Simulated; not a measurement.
All-electron atom: Ra III in [Rn] (the NIST ground configuration). Calculated with a radial shooting solver on a logarithmic mesh with Libxc functionals: scalar-relativistic Kohn-Sham, SCAN, spin-polarised, spherical densities, finite nucleus; meta-GGA in the generalised Kohn-Sham scheme; Fermi nuclear charge, rms radius 5.7211 fm.

Unscreened Slater integrals over Kohn-Sham orbitals (cm^-1). They are taken over the spin-up orbitals.

integral,value
"F0(6p,6p)",96212
"F2(6p,6p)",52738
"F0(6p,6s)",104750
"G1(6p,6s)",66087
"F0(6p,5d)",117490
"F2(6p,5d)",38716
"G1(6p,5d)",12392
"G3(6p,5d)",11460
"F0(6p,5p)",120220
"F2(6p,5p)",32252
"G0(6p,5p)",5512.8
"G2(6p,5p)",7571.9
"F0(6s,6s)",117310
"F0(6s,5d)",138570
"G2(6s,5d)",24963
"F0(6s,5p)",142970
"G1(6s,5p)",11877
"F0(5d,5d)",198420
"F2(5d,5d)",105010
"F4(5d,5d)",71145
"F0(5d,5p)",215390
"F2(5d,5p)",111890
"G1(5d,5p)",138720
"G3(5d,5p)",87215
"F0(5p,5p)",238710
"F2(5p,5p)",129120

The run behind this took 0.28 s on one thread of Arm Neoverse V2. The host was shared with other jobs, which can slow a run.
